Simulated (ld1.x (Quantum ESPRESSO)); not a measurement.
## Scattering properties, PAW potential for dysprosium (Dy)

dysprosium, PAW, made with ld1.x (Quantum ESPRESSO) 7.5 (PBE, scalar-relativistic). Core [Kr], reference 4d10 4f10 5s2 5p6 5d0 6s2 6p0. Waves: 5s (bound): rcut 1.75, rcutus 2.45 bohr; 6s (bound): rcut 1.75, rcutus 2.45 bohr; 5p (bound): rcut 2.75, rcutus 2.95 bohr; 6p (bound, empty): rcut 2.75, rcutus 2.95 bohr; 4d (bound): rcut 0.85, rcutus 0.95 bohr; 5d (bound, empty): rcut 0.85, rcutus 0.95 bohr; 4f (bound): rcut 0.65, rcutus 0.80 bohr; 4f channel at 3.25 Ry: rcut 0.65, rcutus 0.80 bohr. Local part: all-electron potential smoothed inside 0.75 bohr (lloc = -1). Core correction: Bessel-smoothed model core inside 0.80 bohr. Augmentation charge: PSQ, inside the norm-conserving radii.

The phase is arctan(r·u′/u) with u = r·R(r), unwrapped; energies in Ry, scanned from -13 to 5 Ry. A pole is an energy at which the radial function vanishes at the test radius. The pseudo phase is shifted by a multiple of π to meet the all-electron one at the reference energy, and phase errors are pseudo minus all-electron; the curves can meet again beyond the range given. Levels narrower than the energy grid can be missing from the lists of poles.

| channel | radius (bohr) | reference energy (Ry) | poles, all-electron | poles, pseudo | unbroken range about the reference energy with phases within 0.05 rad | phase error 1 Ry above the reference energy (rad) |
| --- | --- | --- | --- | --- | --- | --- |
| s | 3.21 | -0.28 | -3.57, 1.61 | -3.57, 1.58 | below 3.2 | -0.001 |
| p | 3.21 | -0.09 | -1.79, 2.75 | -1.79, 3.06 | -1.9 to 0.4 | +0.124 |
| d | 3.21 | -0.09 | 0.50, 4.82 | 0.50, 4.66 | below 2.1 | -0.001 |
| f | 3.21 | -0.23 | -0.20, 2.97 | -0.20, 2.97 | the whole range | +0.000 |

The ghost test of this file was not conclusive. Its overlap operator is not positive definite in a basis up to 400 Ry (lowest eigenvalue s -0.34, p -1.92, d -2.91), so the file is unfit for use: the generalised eigenproblem breaks down once the basis is large enough, and its test numbers describe a broken file.

Phases in the s channel:

| E (Ry) | all-electron | pseudo |
| --- | --- | --- |
| -13.00 | 1.482 | 1.482 |
| -12.52 | 1.480 | 1.480 |
| -12.04 | 1.478 | 1.478 |
| -11.56 | 1.476 | 1.476 |
| -11.08 | 1.474 | 1.474 |
| -10.60 | 1.472 | 1.472 |
| -10.12 | 1.469 | 1.469 |
| -9.64 | 1.466 | 1.466 |
| -9.16 | 1.464 | 1.464 |
| -8.68 | 1.460 | 1.460 |
| -8.20 | 1.457 | 1.457 |
| -7.72 | 1.453 | 1.453 |
| -7.24 | 1.448 | 1.449 |
| -6.76 | 1.444 | 1.444 |
| -6.28 | 1.438 | 1.438 |
| -5.80 | 1.432 | 1.432 |
| -5.32 | 1.424 | 1.424 |
| -4.84 | 1.415 | 1.415 |
| -4.36 | 1.402 | 1.403 |
| -3.88 | 1.378 | 1.378 |
| -3.40 | -1.732 | -1.731 |
| -2.92 | -1.768 | -1.768 |
| -2.44 | -1.797 | -1.797 |
| -1.96 | -1.836 | -1.835 |
| -1.48 | -1.897 | -1.897 |
| -1.00 | -2.016 | -2.015 |
| -0.52 | -2.346 | -2.347 |
| -0.04 | -3.573 | -3.573 |
| 0.44 | -4.371 | -4.371 |
| 0.92 | -4.585 | -4.586 |
| 1.40 | -4.682 | -4.685 |
| 1.88 | -4.746 | -4.751 |
| 2.36 | -4.799 | -4.809 |
| 2.84 | -4.857 | -4.879 |
| 3.32 | -4.940 | -4.996 |
| 3.80 | -5.102 | -5.324 |
| 4.28 | -5.643 | -6.758 |
| 4.76 | -7.055 | -7.496 |

The calculation behind this took 2.5 s of wall time on one thread (processor not recorded).
